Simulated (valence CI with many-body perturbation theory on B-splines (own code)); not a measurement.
## Pu XIII: what each term of the Hamiltonian does

Computed by configuration interaction combined with many-body perturbation theory (CI+MBPT): four valence electrons over a frozen Dirac-Fock core [Xe] 4f14 5d10, radial functions for each j: 8 s, 8 p, 9 d, 9 f, 6 g, 3 h, 2 i, with the one-electron correlation potential Σ1 (screened to all orders), the two-electron term Σ2, the three-electron term Σ3, Breit, model QED; selected single and double excitations, second order for the rest, scaled by the run's own slope (own B-spline code, finite nucleus).

No measured levels were compared; by estimate levels hold to about 250 cm⁻¹ or 0.2 % of their energy and the worst to 1 %, as in measured heavy ions of charge 2 to 7; those with d or f electrons hold less well. Core correlation moves these levels by up to 22000 cm⁻¹, and in measured spectra 5 to 20 % of such shifts remained as error; rates that hang on mixing are uncertain with them.

Each rung adds one term. CI alone is the Dirac-Coulomb CI over the frozen core; QED comes last and gives the full result, which names the levels. Energies are above (6s^2 6p1/2^2) J=0 on the same rung, in cm⁻¹. A blank means that the level has no clear partner on that rung.

Levels are named by their leading jj configuration (3d3/2^4 stands for four electrons in 3d with j = 3/2), which in mixed levels can hold well under half, so a name can repeat and another be missing. Letters in brackets count levels of one name in rising energy.

```
                     Level  CI alone     Σ1      Σ2     Σ3  Breit    QED    Full
    (5f5/2 6s^2 6p1/2) J=3    113534  +1514  -11845   -162  -3005   -464   99574
    (5f5/2 6s^2 6p1/2) J=2    117987  +1832  -10289    +93  -2910   -430  106282
    (5f7/2 6s^2 6p1/2) J=3    129399  +2410  -12180    -82  -3379   -411  115757
    (5f7/2 6s^2 6p1/2) J=4    131731  +2438  -11264   -618  -3432   -410  118444
    (6s^2 6p1/2 6p3/2) J=1    125761  +2813   +1595   +218  -1449    +68  129007
    (6s^2 6p1/2 6p3/2) J=2    139366  +2620   -1110    -14  -1615    +29  139277
        (5f5/2^2 6s^2) J=4    243512  +2950  -24703    +79  -5885   -916  215035
        (5f5/2^2 6s^2) J=2                   -23905    +65  -5874   -906  222824
    (5f5/2 5f7/2 6s^2) J=5    253463  +3762  -24642    +29  -6264   -871  225476
    (5f5/2 5f7/2 6s^2) J=3                            +209  -5773   -774  229046
    (5f5/2 5f7/2 6s^2) J=4                            +219  -6034   -819  229566
        (5f7/2^2 6s^2) J=6    261734  +4366  -24493    +19  -6520   -832  234273
    (5f5/2 6s^2 6p3/2) J=3                            +203  -4855   -489  237300
(5f5/2 6s^2 6p3/2) J=2 [a]                            +341  -5246   -648  239168
        (5f7/2^2 6s^2) J=4                            +316  -6221   -727  239552
        (5f5/2^2 6s^2) J=0    273496  +3339  -25970   +223  -5891   -896  244301
    (5f5/2 6s^2 6p3/2) J=4                            -204  -4837   -453  244839
(5f5/2 6s^2 6p3/2) J=2 [b]                            -124  -5301   -606  246613
    (5f5/2 6s^2 6p3/2) J=1    261103  +4486  -11327   -340  -4422   -423  249078
    (5f5/2 5f7/2 6s^2) J=1    278041  +3909  -25932   +221  -6126   -851  249263
    (5f5/2 5f7/2 6s^2) J=6    279571  +4189  -26176    +59  -6414   -847  250382
    (5f7/2 6s^2 6p3/2) J=3                   -11358   +131  -4813   -361  252470
    (5f7/2 6s^2 6p3/2) J=5    262820  +5335   -9770   -507  -4818   -352  252708
        (5f7/2^2 6s^2) J=2                            +418  -6105   -730  254891
    (5f7/2 6s^2 6p3/2) J=4    277992  +4769  -14729  -1268  -5065   -464  261235
    (5f7/2 6s^2 6p3/2) J=2                             +77  -4237   -218  263611
        (5f7/2^2 6s^2) J=0    281740  +5560   -9373   +982  -4871   -436  273602
        (6s^2 6p3/2^2) J=2                           -1612  -3949   -125  284124
    (5f5/2 6s 6p1/2^2) J=2    298221  +2866   -8208   -252  -2200  -1936  288492
    (5f5/2 6s 6p1/2^2) J=3    302130  +2944   -8251   -297  -2257  -1936  292334
    (5f7/2 6s 6p1/2^2) J=4    314133  +3728   -7995   -384  -2617  -1889  304977
```

The middle columns are the shifts that each term adds.

How does the ionisation energy move along the ladder, and which term matters most?

CI alone 200.73, + Σ1 203.09, + Σ2 202.71, + Σ3 202.68, + Breit 202.39, + QED 202.39 eV. The largest step is Σ1, 2.36 eV. NIST lists 200 ± 3 eV (theoretical).

The calculation behind this took 9.2 min on one thread of Intel Xeon at 2.3 GHz. The host was shared, so the time is rough.
